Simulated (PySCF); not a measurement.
## How methods differ on the ionisation energy of Sg⁶³⁺

Sg⁶³⁺ [Kr] 4d7 (4F) → Sg⁶⁴⁺ [Kr] 4d6 (5D), as a difference of total energies. Calculation: PySCF 2.14, in an even-tempered Gaussian basis (17 s from 10 bohr⁻², ratio 2.5; 11 p from 13 bohr⁻², ratio 2.5; 8 d from 13 bohr⁻², ratio 2.5; 4 f from 60 bohr⁻², ratio 2.7; 3 g from 90 bohr⁻², ratio 2.7); no relativity, point nucleus. Correlated levels: outer shells: [Ar] 3d10 frozen; virtual orbitals above 40 to 60 times the deepest correlated orbital energy dropped. The calculations carry no spin-orbit coupling.

```
                method  ionisation energy (eV)
                   UHF                  4363.1
                   LDA                  4365.6
                   PBE                  4365.8
                  PBE0                  4365.7
                r2SCAN                  4365.2
                revPBE                  4365.8
             BHandHLYP                  4365.2
    MP2 (outer shells)                  4363.0
SCS-MP2 (outer shells)                  4363.3
```

Spin-orbit coupling is strong in these open shells (close to jj coupling). The scalar numbers leave it out and a first-order estimate fails, so it can dominate the gap to the real levels.

All relativistic terms are absent from these numbers, so their closeness to the reference says little about the methods.

For comparison: 4360 ± 19 eV (theoretical estimate listed by NIST; NIST Atomic Spectra Database, ionization energies).
